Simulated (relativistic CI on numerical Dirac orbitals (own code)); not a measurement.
Radial parameters of At XVIII

Calculated at this level of theory: Dirac-Coulomb-Breit CI, orbitals from a KLI potential per configuration, model QED, unscaled Slater integrals (own radial code, finite nucleus).

Slater integrals F^k, G^k are unscaled and averaged over j, outside the closed core [Kr] 4d10; ζ comes from projecting the Hamiltonian with its Breit term on Σ l·s of the shell.

- 4f¹⁴5s²5p⁵5d: ζ(5p) = 192140, F^2(5p,5d) = 118970, G^1(5p,5d) = 147360, G^3(5p,5d) = 93968, ζ(5d) = 19141 cm⁻¹; <r>(5p) = 0.82, <r^2>(5p) = 0.7513, <r>(5d) = 0.9242, <r^2>(5d) = 0.9577 (bohr units).
- 4f¹⁴5s5p⁶5d: G^2(5s,5d) = 107480, ζ(5d) = 19124 cm⁻¹; <r>(5s) = 0.7499, <r^2>(5s) = 0.6265, <r>(5d) = 0.9239, <r^2>(5d) = 0.957 (bohr units).
- 4f¹⁴5s²5p⁵5f: ζ(5p) = 193310, F^2(5p,5f) = 98526, G^2(5p,5f) = 84679, G^4(5p,5f) = 58639, ζ(5f) = 2362.9 cm⁻¹; <r>(5p) = 0.819, <r^2>(5p) = 0.7497, <r>(5f) = 1.09, <r^2>(5f) = 1.345 (bohr units).

In this model ζ of a weakly bound d, f or g electron outside closed shells comes out too small, for d by up to a factor of two or three and at times with the wrong sign; that of an outer p electron is too small as well.

Averages of the first 10 configurations, taken without configuration mixing, which lowers the lowest level and can move excited configurations by several eV; other configurations of the list can lie among them:

| Configuration | Parity | States | Average energy above the lowest level (eV) |
| --- | --- | --- | --- |
| 4f¹⁴5s²5p⁶ | even | 1 | 0.1 |
| 4f¹⁴5s²5p⁵5d | odd | 60 | 94.3 |
| 4f¹⁴5s5p⁶5d | even | 20 | 176.0 |
| 4f¹⁴5s²5p⁵5f | even | 84 | 191.8 |
| 4f¹⁴5s²5p⁵5g | odd | 108 | 265.1 |
| 4f¹⁴5s5p⁶5f | odd | 28 | 273.9 |
| 4f¹⁴5s²5p⁵6s | odd | 12 | 172.2 |
| 4f¹³5s²5p⁶5d | odd | 140 | 203.7 |
| 4f¹⁴5s²5p⁵6p | even | 36 | 202.9 |
| 4f¹⁴5s5p⁶5g | even | 36 | 347.6 |

Timing: the calculation behind this needed 1.4 s (wall time) on one thread of AMD EPYC 9R45 (Zen 5). The host was shared with other jobs.
